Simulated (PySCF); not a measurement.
PySCF job for difluoro(1-fluoroethenyl)borane (C₂H₂BF₃), SMILES C=C(F)B(F)F, PBE/def2-TZVP. The structure is a stationary point at B3LYP-D3(BJ)/def2-SVP. The values are those of a single conformer.

```python
import numpy as np
from pyscf import gto, scf, dft, lo
from pyscf.data import radii
from pyscf.prop.polarizability import rks as pol

mol = gto.M(
    atom='''
    C    -1.11757486   -1.54683841    0.00000000
    C    -0.01664088   -0.78715282    0.00000000
    F     1.20226914   -1.36221585    0.00000000
    B    -0.02557497    0.77296485    0.00000000
    F     1.09142507    1.47052605    0.00000000
    F    -1.17258782    1.43045986    0.00000000
    H    -2.09948858   -1.07150688    0.00000000
    H    -1.05729974   -2.63830056    0.00000000
    ''',
    basis='def2-TZVP',
    charge=0,
    spin=0,
    symmetry=True,
    max_memory=1600,
    verbose=4,
)
mf = dft.RKS(mol, xc='pbe').density_fit(auxbasis='def2-universal-jkfit')
mf.grids.level = 3
mf.conv_tol = 1e-10
mf.max_cycle = 100
mf.kernel()
mf.analyze()

dm = mf.make_rdm1()
dma, dmb = (dm[0], dm[1]) if dm.ndim == 3 else (dm / 2, dm / 2)
S, Zs, sl = mol.intor('int1e_ovlp'), mol.atom_charges(), mol.aoslice_by_atom()[:, 2:]
def atom_sum(d, blocks=sl):
    return np.array([d[p0:p1].sum() for p0, p1 in blocks])
pop = {'Mulliken': (atom_sum(np.diag(dma @ S)), atom_sum(np.diag(dmb @ S)))}
for name, c in (('lowdin', lo.orth_ao(mol, 'lowdin', pre_orth_ao=None)), ('meta_lowdin', lo.orth_ao(mol, 'meta_lowdin'))):
    c = S @ c
    pop[name] = (atom_sum(np.diag(c.T @ dma @ c)), atom_sum(np.diag(c.T @ dmb @ c)))
orbo = mf.mo_coeff[:, mf.mo_occ > 0]
c = S @ lo.vec_lowdin(lo.iao.iao(mol, orbo), S)
ref = lo.iao.reference_mol(mol).aoslice_by_atom()[:, 2:]
pop['IAO'] = (atom_sum(np.diag(c.T @ dma @ c), ref), atom_sum(np.diag(c.T @ dmb @ c), ref))
for name, (a, b) in pop.items():
    print(name, 'charges', (Zs - a - b).round(4), 'spin', (a - b).round(4))
PS, RS = (dma + dmb) @ S, (dma - dmb) @ S
mayer = np.array([[(PS[a:b, c:d] * PS[c:d, a:b].T + RS[a:b, c:d] * RS[c:d, a:b].T).sum() for c, d in sl] for a, b in sl])
c = S @ lo.orth_ao(mol, 'lowdin', pre_orth_ao=None)
wa, wb = c.T @ dma @ c, c.T @ dmb @ c
wiberg = np.array([[2 * (wa[a:b, e:f]**2 + wb[a:b, e:f]**2).sum() for e, f in sl] for a, b in sl])
for i in range(mol.natm):
    for j in range(i):
        if max(mayer[i, j], wiberg[i, j]) > 0.1:
            print(f'bond order {mol.atom_symbol(j)}{j + 1}-{mol.atom_symbol(i)}{i + 1}: Mayer {mayer[i, j]:.3f}, Wiberg (Lowdin) {wiberg[i, j]:.3f}')
# multipoles about the centre of nuclear charge
Zn = np.array([gto.charge(mol.atom_pure_symbol(i)) for i in range(mol.natm)])
O = Zn @ mol.atom_coords() / Zn.sum()
R = mol.atom_coords() - O
with mol.with_common_orig(O):
    r, rr = mol.intor('int1e_r'), mol.intor('int1e_rr').reshape(3, 3, mol.nao, mol.nao)
dip = (Zs @ R - np.einsum('xij,ij->x', r, dma + dmb)) * 2.541746473
q2 = np.einsum('a,ax,ay->xy', Zs, R, R) - np.einsum('xyij,ij->xy', rr, dma + dmb)
quad = (1.5 * q2 - 0.5 * np.trace(q2) * np.eye(3)) * 1.3450342
print('dipole / D', dip.round(4), 'traceless quadrupole (Buckingham) / D A', quad.round(4))
# charges fitted to the electrostatic potential on shells of 1.4 to 2.0 van der Waals radii
rv = radii.VDW[Zn]
leb = dft.LebedevGrid.MakeAngularGrid(50)[:, :3]
pts = np.vstack([p for s in (1.4, 1.6, 1.8, 2.0) for i in range(mol.natm) for p in [mol.atom_coord(i) + s * rv[i] * leb]
                 for p in [p[(np.linalg.norm(p[:, None] - mol.atom_coords(), axis=2) >= s * rv - 1e-6).all(1)]]])
A = 1 / np.linalg.norm(pts[:, None] - mol.atom_coords(), axis=2)
V = A @ Zs - np.hstack([np.einsum('gij,ij->g', mol.intor('int1e_grids', grids=p), dma + dmb) for p in np.array_split(pts, 40)])
n = mol.natm
esp = np.linalg.solve(np.block([[A.T @ A, np.ones((n, 1))], [np.ones((1, n)), np.zeros((1, 1))]]), np.r_[A.T @ V, mol.charge])[:n]
print('ESP charges', esp.round(4))
p = pol.Polarizability(mf)
p.max_cycle_cphf = 60
try:
    alpha = p.polarizability()
except RuntimeError as err:
    print('polarisability failed:', err)
```

It prints:

```
PySCF version 2.14.0

[INPUT] verbose = 4
[INPUT] num. atoms = 8
[INPUT] num. electrons = 46
[INPUT] charge = 0
[INPUT] spin (= nelec alpha-beta = 2S) = 0
[INPUT] symmetry True subgroup None
[INPUT] Mole.unit = angstrom
[INPUT] Symbol           X                Y                Z      unit          X                Y                Z       unit  Magmom
[INPUT]  1 C     -1.117574860000  -1.546838410000   0.000000000000 AA   -2.111910409099  -2.923100953858   0.000000000000 Bohr   0.0
[INPUT]  2 C     -0.016640880000  -0.787152820000   0.000000000000 AA   -0.031446705672  -1.487503247979   0.000000000000 Bohr   0.0
[INPUT]  3 F      1.202269140000  -1.362215850000   0.000000000000 AA    2.271959402616  -2.574214879042   0.000000000000 Bohr   0.0
[INPUT]  4 B     -0.025574970000   0.772964850000   0.000000000000 AA   -0.048329688944   1.460691870416   0.000000000000 Bohr   0.0
[INPUT]  5 F      1.091425070000   1.470526050000   0.000000000000 AA    2.062494467784   2.778891493538   0.000000000000 Bohr   0.0
[INPUT]  6 F     -1.172587820000   1.430459860000   0.000000000000 AA   -2.215869836801   2.703177367584   0.000000000000 Bohr   0.0
[INPUT]  7 H     -2.099488580000  -1.071506880000   0.000000000000 AA   -3.967458417852  -2.024854543787   0.000000000000 Bohr   0.0
[INPUT]  8 H     -1.057299740000  -2.638300560000   0.000000000000 AA   -1.998006940174  -4.985665492687   0.000000000000 Bohr   0.0

nuclear repulsion = 214.840281646971
point group symmetry = Cs
symmetry origin: [-4.10810019e-09 -1.23243004e-09  0.00000000e+00]
symmetry axis x: [1.00000000e+00 3.38482374e-10 0.00000000e+00]
symmetry axis y: [-3.38482374e-10  1.00000000e+00  0.00000000e+00]
symmetry axis z: [0. 0. 1.]
num. orbitals of irrep A' = 136
num. orbitals of irrep A" = 62
number of shells = 74
number of NR pGTOs = 292
number of NR cGTOs = 198
basis = def2-TZVP
ecp = {}


******** <class 'pyscf.df.df_jk.DFSymAdaptedRKS'> ********
method = DFSymAdaptedRKS
initial guess = minao
damping factor = 0
[...]
MO #153 (A' #106), energy= 4.52824244946751 occ= 0
MO #154 (A' #107), energy= 4.62320237984061 occ= 0
MO #155 (A' #108), energy= 4.78981299351938 occ= 0
MO #156 (A' #109), energy= 5.18888127534853 occ= 0
MO #157 (A" #48), energy= 6.68882588894909 occ= 0
MO #158 (A' #110), energy= 6.69527539980133 occ= 0
MO #159 (A" #49), energy= 6.7100197795457 occ= 0
MO #160 (A' #111), energy= 6.71006824442533 occ= 0
MO #161 (A" #50), energy= 6.71805908147782 occ= 0
MO #162 (A' #112), energy= 6.72475532863037 occ= 0
MO #163 (A" #51), energy= 6.74103812737374 occ= 0
MO #164 (A' #113), energy= 6.80984642681946 occ= 0
MO #165 (A" #52), energy= 6.82406150406613 occ= 0
MO #166 (A" #53), energy= 6.85100923561226 occ= 0
MO #167 (A' #114), energy= 6.85291187476373 occ= 0
MO #168 (A' #115), energy= 6.88868839834532 occ= 0
MO #169 (A" #54), energy= 6.94169917023966 occ= 0
MO #170 (A' #116), energy= 6.94361695974753 occ= 0
MO #171 (A' #117), energy= 6.99875627841305 occ= 0
MO #172 (A" #55), energy= 7.02164551380077 occ= 0
MO #173 (A" #56), energy= 7.09073077454597 occ= 0
MO #174 (A' #118), energy= 7.20688951013726 occ= 0
MO #175 (A' #119), energy= 7.23017115682906 occ= 0
MO #176 (A' #120), energy= 7.28848184907264 occ= 0
MO #177 (A' #121), energy= 7.46403524796854 occ= 0
MO #178 (A" #57), energy= 8.13145702001809 occ= 0
MO #179 (A" #58), energy= 8.17177032321446 occ= 0
MO #180 (A' #122), energy= 8.22105874570661 occ= 0
MO #181 (A" #59), energy= 8.25882224958819 occ= 0
MO #182 (A' #123), energy= 8.26078427037637 occ= 0
MO #183 (A' #124), energy= 8.27017907773214 occ= 0
MO #184 (A" #60), energy= 8.53717699919964 occ= 0
MO #185 (A" #61), energy= 8.59412715662552 occ= 0
MO #186 (A" #62), energy= 8.63661362469965 occ= 0
MO #187 (A' #125), energy= 8.69214965351838 occ= 0
MO #188 (A' #126), energy= 8.70911209739609 occ= 0
MO #189 (A' #127), energy= 8.76255945258684 occ= 0
MO #190 (A' #128), energy= 8.78723823443805 occ= 0
MO #191 (A' #129), energy= 8.81362265126711 occ= 0
MO #192 (A' #130), energy= 9.01145121747388 occ= 0
MO #193 (A' #131), energy= 15.6490782864284 occ= 0
MO #194 (A' #132), energy= 21.9376050650082 occ= 0
MO #195 (A' #133), energy= 22.5383430635502 occ= 0
MO #196 (A' #134), energy= 56.5352535008771 occ= 0
MO #197 (A' #135), energy= 56.7138032751333 occ= 0
MO #198 (A' #136), energy= 56.8536862821964 occ= 0
 ** Mulliken pop on meta-lowdin orthogonal AOs  **
 ** Mulliken pop  **
pop of  0 C 1s            1.99985
pop of  0 C 2s            1.03513
pop of  0 C 3s            0.00383
pop of  0 C 4s            0.00080
pop of  0 C 5s            0.00008
pop of  0 C 2px           1.09541
pop of  0 C 2py           1.11300
pop of  0 C 2pz           0.98331
pop of  0 C 3px           0.00641
pop of  0 C 3py           0.00470
pop of  0 C 3pz           0.00270
pop of  0 C 4px           0.00090
pop of  0 C 4py           0.00085
pop of  0 C 4pz           0.00027
pop of  0 C 3dxy          0.00219
pop of  0 C 3dyz          0.00042
pop of  0 C 3dz^2         0.00209
pop of  0 C 3dxz          0.00019
pop of  0 C 3dx2-y2       0.00099
pop of  0 C 4dxy          0.00011
pop of  0 C 4dyz          0.00005
pop of  0 C 4dz^2         0.00008
pop of  0 C 4dxz          0.00013
pop of  0 C 4dx2-y2       0.00062
pop of  0 C 4f-3          0.00114
pop of  0 C 4f-2          0.00003
pop of  0 C 4f-1          0.00052
pop of  0 C 4f+0          0.00026
pop of  0 C 4f+1          0.00047
pop of  0 C 4f+2          0.00001
pop of  0 C 4f+3          0.00015
pop of  1 C 1s            1.99986
pop of  1 C 2s            0.96067
pop of  1 C 3s            0.00586
pop of  1 C 4s            0.00063
pop of  1 C 5s            0.00013
pop of  1 C 2px           0.78084
pop of  1 C 2py           1.06886
pop of  1 C 2pz           0.99951
pop of  1 C 3px           0.00933
pop of  1 C 3py           0.00640
pop of  1 C 3pz           0.00105
pop of  1 C 4px           0.00096
pop of  1 C 4py           0.00071
pop of  1 C 4pz           0.00009
pop of  1 C 3dxy          0.00215
pop of  1 C 3dyz          0.00037
pop of  1 C 3dz^2         0.00177
pop of  1 C 3dxz          0.00375
pop of  1 C 3dx2-y2       0.00255
pop of  1 C 4dxy          0.00067
pop of  1 C 4dyz          0.00017
pop of  1 C 4dz^2         0.00017
pop of  1 C 4dxz          0.00006
pop of  1 C 4dx2-y2       0.00063
pop of  1 C 4f-3          0.00108
pop of  1 C 4f-2          0.00004
pop of  1 C 4f-1          0.00053
pop of  1 C 4f+0          0.00048
pop of  1 C 4f+1          0.00059
pop of  1 C 4f+2          0.00007
pop of  1 C 4f+3          0.00035
pop of  2 F 1s            1.99995
pop of  2 F 2s            1.83236
pop of  2 F 3s            0.00418
pop of  2 F 4s            0.00051
pop of  2 F 5s            0.00002
pop of  2 F 2px           1.60784
pop of  2 F 2py           1.88153
pop of  2 F 2pz           1.89937
pop of  2 F 3px           0.00211
pop of  2 F 3py           0.00400
pop of  2 F 3pz           0.00175
pop of  2 F 4px           0.00007
pop of  2 F 4py           0.00013
pop of  2 F 4pz           0.00011
pop of  2 F 3dxy          0.00219
pop of  2 F 3dyz          0.00027
pop of  2 F 3dz^2         0.00104
pop of  2 F 3dxz          0.00113
pop of  2 F 3dx2-y2       0.00192
pop of  2 F 4dxy          0.00023
pop of  2 F 4dyz          0.00003
pop of  2 F 4dz^2         0.00013
pop of  2 F 4dxz          0.00008
pop of  2 F 4dx2-y2       0.00020
pop of  2 F 4f-3          0.00012
pop of  2 F 4f-2          0.00003
pop of  2 F 4f-1          0.00002
pop of  2 F 4f+0          0.00002
pop of  2 F 4f+1          0.00006
pop of  2 F 4f+2          0.00002
pop of  2 F 4f+3          0.00006
pop of  3 B 1s            1.99953
pop of  3 B 2s            0.67025
pop of  3 B 3s            0.01066
pop of  3 B 4s            0.00044
pop of  3 B 5s            0.00102
pop of  3 B 2px           0.51414
pop of  3 B 2py           0.72165
pop of  3 B 2pz           0.44272
pop of  3 B 3px           0.02434
pop of  3 B 3py           0.01927
pop of  3 B 3pz           0.00450
pop of  3 B 4px           0.00264
pop of  3 B 4py           0.00154
pop of  3 B 4pz           0.00014
pop of  3 B 3dxy          0.00198
pop of  3 B 3dyz          0.00183
pop of  3 B 3dz^2         0.00068
pop of  3 B 3dxz          0.00470
pop of  3 B 3dx2-y2       0.00441
pop of  3 B 4dxy          0.00182
pop of  3 B 4dyz          0.00032
pop of  3 B 4dz^2         0.00014
pop of  3 B 4dxz          0.00053
pop of  3 B 4dx2-y2       0.00114
pop of  3 B 4f-3          0.00068
pop of  3 B 4f-2          0.00024
pop of  3 B 4f-1          0.00061
pop of  3 B 4f+0          0.00061
pop of  3 B 4f+1          0.00060
pop of  3 B 4f+2          0.00003
pop of  3 B 4f+3          0.00065
pop of  4 F 1s            1.99995
pop of  4 F 2s            1.76741
pop of  4 F 3s            0.00287
pop of  4 F 4s            0.00084
pop of  4 F 5s            0.00003
pop of  4 F 2px           1.78588
pop of  4 F 2py           1.86141
pop of  4 F 2pz           1.81674
pop of  4 F 3px           0.00122
pop of  4 F 3py           0.00287
pop of  4 F 3pz           0.00105
pop of  4 F 4px           0.00036
pop of  4 F 4py           0.00022
pop of  4 F 4pz           0.00014
pop of  4 F 3dxy          0.00362
pop of  4 F 3dyz          0.00050
pop of  4 F 3dz^2         0.00128
pop of  4 F 3dxz          0.00123
pop of  4 F 3dx2-y2       0.00193
pop of  4 F 4dxy          0.00059
pop of  4 F 4dyz          0.00006
pop of  4 F 4dz^2         0.00022
pop of  4 F 4dxz          0.00012
pop of  4 F 4dx2-y2       0.00023
pop of  4 F 4f-3          0.00021
pop of  4 F 4f-2          0.00004
pop of  4 F 4f-1          0.00003
pop of  4 F 4f+0          0.00002
pop of  4 F 4f+1          0.00007
pop of  4 F 4f+2          0.00001
pop of  4 F 4f+3          0.00007
pop of  5 F 1s            1.99995
pop of  5 F 2s            1.77005
pop of  5 F 3s            0.00285
pop of  5 F 4s            0.00085
pop of  5 F 5s            0.00003
pop of  5 F 2px           1.77998
pop of  5 F 2py           1.86734
pop of  5 F 2pz           1.82525
pop of  5 F 3px           0.00101
pop of  5 F 3py           0.00248
pop of  5 F 3pz           0.00087
pop of  5 F 4px           0.00040
pop of  5 F 4py           0.00020
pop of  5 F 4pz           0.00014
pop of  5 F 3dxy          0.00330
pop of  5 F 3dyz          0.00048
pop of  5 F 3dz^2         0.00127
pop of  5 F 3dxz          0.00121
pop of  5 F 3dx2-y2       0.00204
pop of  5 F 4dxy          0.00054
pop of  5 F 4dyz          0.00006
pop of  5 F 4dz^2         0.00022
pop of  5 F 4dxz          0.00011
pop of  5 F 4dx2-y2       0.00026
pop of  5 F 4f-3          0.00021
pop of  5 F 4f-2          0.00004
pop of  5 F 4f-1          0.00003
pop of  5 F 4f+0          0.00002
pop of  5 F 4f+1          0.00008
pop of  5 F 4f+2          0.00001
pop of  5 F 4f+3          0.00006
pop of  6 H 1s            0.83951
pop of  6 H 2s            0.00531
pop of  6 H 3s            0.00294
pop of  6 H 2px           0.00064
pop of  6 H 2py           0.00017
pop of  6 H 2pz           0.00028
pop of  7 H 1s            0.84648
pop of  7 H 2s            0.00585
pop of  7 H 3s            0.00296
pop of  7 H 2px           0.00004
pop of  7 H 2py           0.00071
pop of  7 H 2pz           0.00020
 [note: PySCF takes these on meta-Lowdin orbitals]
 ** Mulliken atomic charges  **
charge of    0C =     -0.25672
charge of    1C =      0.14966
charge of    2F =     -0.24146
charge of    3B =      0.56619
charge of    4F =     -0.25124
charge of    5F =     -0.26133
charge of    6H =      0.15114
charge of    7H =      0.14376
Dipole moment(X, Y, Z, Debye): -1.36017, -0.99966,  0.00000
Mulliken charges [-0.2447  0.0915 -0.1523  0.4005 -0.1798 -0.2022  0.15    0.137 ] spin [0. 0. 0. 0. 0. 0. 0. 0.]
lowdin charges [-0.1302 -0.2679  0.2195 -0.863   0.3843  0.3731  0.1484  0.1358] spin [0. 0. 0. 0. 0. 0. 0. 0.]
meta_lowdin charges [-0.2567  0.1497 -0.2415  0.5662 -0.2512 -0.2613  0.1511  0.1438] spin [0. 0. 0. 0. 0. 0. 0. 0.]
IAO charges [-0.3142  0.1106 -0.2479  0.668  -0.2797 -0.2913  0.1804  0.1741] spin [0. 0. 0. 0. 0. 0. 0. 0.]
bond order C1-C2: Mayer 1.786, Wiberg (Lowdin) 2.018
bond order C1-F3: Mayer 0.035, Wiberg (Lowdin) 0.198
bond order C2-F3: Mayer 1.066, Wiberg (Lowdin) 1.702
bond order C1-B4: Mayer 0.088, Wiberg (Lowdin) 0.342
bond order C2-B4: Mayer 1.036, Wiberg (Lowdin) 1.139
bond order F3-B4: Mayer 0.011, Wiberg (Lowdin) 0.147
bond order C2-F5: Mayer 0.010, Wiberg (Lowdin) 0.100
bond order B4-F5: Mayer 1.271, Wiberg (Lowdin) 2.134
bond order B4-F6: Mayer 1.245, Wiberg (Lowdin) 2.103
bond order C1-H7: Mayer 0.934, Wiberg (Lowdin) 0.865
bond order C2-H7: Mayer 0.015, Wiberg (Lowdin) 0.123
bond order C1-H8: Mayer 0.930, Wiberg (Lowdin) 0.879
bond order C2-H8: Mayer 0.022, Wiberg (Lowdin) 0.120
dipole / D [-1.3602 -0.9997  0.    ] traceless quadrupole (Buckingham) / D A [[-1.2847  3.647   0.    ]
 [ 3.647  -0.0251  0.    ]
 [ 0.      0.      1.3097]]
ESP charges [-0.5048  0.1491 -0.1594  0.5432 -0.2292 -0.2371  0.1996  0.2386]
Isotropic polarizability 39.2110109388
Polarizability anisotropy 19.7207241236
```

The polarizabilities are in bohr³. The anisotropy that PySCF prints uses only the diagonal elements of the tensor; in these axes the xy element is 7.25 bohr³, so the true, rotation-invariant anisotropy is larger than the printed 19.72.

The calculation finished and met its thresholds.

Cost: around 60 core-seconds (rough).
